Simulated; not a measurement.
Reaction (substitution at a C–O bond): `O[CH2][AlH][Cl]` + silanol → `[SiH3]O[CH2][AlH][Cl]` + H₂O

Isolated molecules relaxed with PBE0-D4/def2-TZVP; ΔE leaves out vibrations. CCSD(T)/CBS is the MP2 limit (def2-TZVPP, def2-QZVPP) plus CCSD(T) − MP2 in def2-TZVPP, frozen cores. This one scheme is used for every species. DFT in def2-TZVPP. B3LYP here is the variant with VWN-RPA as its local correlation; programs differ in this. Each species was taken in one conformer, which may not be the lowest.

```csv
level,ΔE (kJ/mol)
B3LYP-D4,-9.7
r2SCAN,-11.8
CCSD(T)/def2-TZVPP,-14.2
CCSD/CBS(def2),-12.2
```

Problem. What does CCSD(T)/CBS give? (An estimate is asked.)

Solution. The calculation gave: -15.3 kJ/mol. The listed levels differ from it by 5.6, 3.5, 1.1, 3.1 kJ/mol.

Largest T1 diagnostic among the species: 0.011.

The D4 term adds −10.2 kJ/mol with B3LYP and −5.8 kJ/mol with PBE0; it sums over pairs of atoms, weighted by their polarisabilities, and B3LYP, whose exchange is more repulsive, gets the larger term. In def2-TZVPP, CCSD(T) changes the Hartree–Fock value by −19.2 kJ/mol (the triples alone add −3.1 kJ/mol) and MP2 changes it by −20.0 kJ/mol.

CCSD(T)/CBS has its own doubt, a few kJ/mol and more with outer-core shells, so smaller differences from it don't rank the levels.

Wall times of runs on species here (3 to 11 atoms): CCSD(T)/def2-QZVPP single point, 1.4 s on 2 threads; PBE0-D4/def2-TZVP relaxation (4 runs), 0.8 to 46 s each on 2 to 4 threads. They ran on Arm Neoverse V2 or Intel Xeon at 2.6 GHz (where recorded). Some hosts were shared with other jobs. The program was a development build.
